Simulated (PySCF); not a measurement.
## Static response to an electric field

Species: C4H2N2S.
Atom-mapped SMILES: `[CH:1]#[C:2][c:3]1[cH:4][n:5][n:6][s:7]1` (hydrogens: H8 on C1; H9 on C4)

Structure used (GFN2-xTB), in Å, numbered top down from 1:
```
atom  x, y, z in Å
C1     2.4310    0.5629    0.4256
C2     1.2763    0.3610    0.1582
C3    -0.0612    0.1404   -0.1663
C4    -0.9527   -0.7705    0.3764
N5    -2.1643   -0.7092   -0.1780
N6    -2.2941    0.1500   -1.0856
S7    -0.9150    1.0171   -1.3858
H8     3.4374    0.7278    0.6702
H9    -0.7439   -1.4735    1.1600
```

Level: B3LYP/def2-SVPD (PySCF), static field, nuclei fixed, core orbitals frozen in the response. The polarisability tensor in these axes (au):

```
x   111.08  12.05  14.77
y    12.05  62.46 -12.19
z    14.77 -12.19  63.40
```

Question: Give the principal values, the mean and the anisotropy Δα = √{½[(α1 − α2)² + (α2 − α3)² + (α1 − α3)²]}.

Answer: Principal values 45.27, 75.03 and 116.64 au; mean 78.98 au = 11.70 Å³ = 13.02 × 10⁻⁴⁰ C²·m²/J; Δα = 62.09 au (79 % of the mean).

Question: What is the dipole moment, and where does it point?

Answer: (3.33, 0.56, 0.80) D, 3.47 D in size, pointing from the negative to the positive side. Measured along this direction, the outermost atoms are N6 at the negative end and H8 at the positive end.

Question: In TDDFT the mean static polarisability is Σ f/ω² over all singlet excitations (ω in hartree). How much of it do the 8 lowest give? Their energies (eV) and oscillator strengths: 3.54, 0.0008; 4.68, 0.1532; 5.08, 0.0000; 5.20, 0.0099; 5.62, 0.0000; 5.71, 0.0040; 5.81, 0.0443; 6.10, 0.0000.

Answer: They add up to 6.57 au, 8.3 % of the 78.98 au; the largest single term is 5.19 au, from the state at 4.68 eV. Terms in order: 0.05, 5.19, 0.00, 0.27, 0.00, 0.09, 0.97, 0.00 au. Higher excitations give the rest. The strengths listed sum to 0.212.

Question: How large is μ²/3kT at 250 K beside α?

Answer: In Gaussian units μ²/3kT = 115.95 Å³ against 11.70 Å³, a ratio of 9.91; the Debye molar polarisation (4π/3)N_A(α + μ²/3kT) is 322.0 cm³/mol, leaving out the vibrational part.

Question: Give the eigenvalues of the traceless quadrupole moment Θ = ½Σq(3rr − r²1), origin at the centre of nuclear charge.

Answer: -2.40, -2.02, 4.42 D·Å. The values depend on the origin, since the dipole doesn't vanish. The electronic extent ⟨r²⟩ about the same centre is 788 bohr², a root-mean-square distance of 1.99 Å for the 56 electrons.

Question: Estimate the molar refractivity from the static electronic polarisability.

Answer: Lorentz–Lorenz: R = (4π/3)N_A α = 2.5225 cm³/(mol·Å³) × 11.70 Å³ = 29.5 cm³/mol, in the limit of long wavelengths.

Geometry: GFN2-xTB; no solvent, vibrations or thermal averaging.

Timing: the TDDFT B3LYP/def2-SVPD run behind this (9 atoms in its input) took 16 s on one thread of Arm Neoverse V1, with a peak memory of 0.73 GiB. The host was shared with other jobs.
